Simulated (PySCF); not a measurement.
## Computed vibrations of [Lu(NCS)2]+

[Lu(NCS)2]+ (singlet in the valence; each metal's 4f electrons, 14 of them, lie in its core potential, out of spins and levels). PySCF 2.14.0, RKS PBE0, Lu lcecp-1-SVP with ECP60, N def2-SVP, C def2-SVP, S def2-SVP; non-relativistic Hamiltonian with scalar-relativistic core potentials where named; density fitting; no spin-orbit coupling. Central differences of gradients.

```xyz
7

Lu    0.0000    0.0000   -0.8925
N     1.7047    0.0000    0.2047
C     2.6388    0.0000    0.9915
S     3.8364    0.0000    1.9799
N    -1.7047    0.0000    0.2047
C    -2.6388    0.0000    0.9915
S    -3.8364    0.0000    1.9799
```

Run from Python with OMP_NUM_THREADS=2. Where DIIS fails, smearing, a level shift and second-order steps follow.
It took 110 s on 2 threads of INTEL(R) XEON(R) PLATINUM 8581C CPU @ 2.10GHz (Emerald Rapids), on a shared host.

Question: What are the harmonic wavenumbers and infrared intensities?

Answer: Modes are labelled in C2v; negative numbers are unstable modes, those under 60 cm⁻¹ near the noise; a finer grid moves soft modes by up to 10 cm⁻¹.
| cm⁻¹ | km/mol | symmetry |
| --- | --- | --- |
| 26 | 0.2 | a1 |
| 104 | 5.4 | b2 |
| 109 | 0.0 | a2 |
| 128 | 38.9 | b1 |
| 166 | 21.1 | a1 |
| 328 | 19.6 | a1 |
| 335 | 174.1 | b2 |
| 528 | 12.4 | b2 |
| 532 | 17.2 | a1 |
| 534 | 0.0 | a2 |
| 538 | 24.5 | b1 |
| 1054 | 127.3 | b2 |
| 1062 | 10.3 | a1 |
| 2011 | 3506.9 | b2 |
| 2063 | 929.7 | a1 |

Question: Is this a minimum?

Answer: Yes, within the noise of the softest modes. Ideal gas at 298.15 K and 1 bar: S = 404.6 J/(mol K), Cp = 109.7 J/(mol K), H − H(0 K) = 23.7 kJ/mol (rigid rotor, harmonic modes, spin degeneracy alone, that of the 4f electrons in the core included; the modes under 60 cm⁻¹ make these uncertain).

An lcecp potential fixes the number of 4f electrons, so in runs with it no electron can move into or out of that shell.
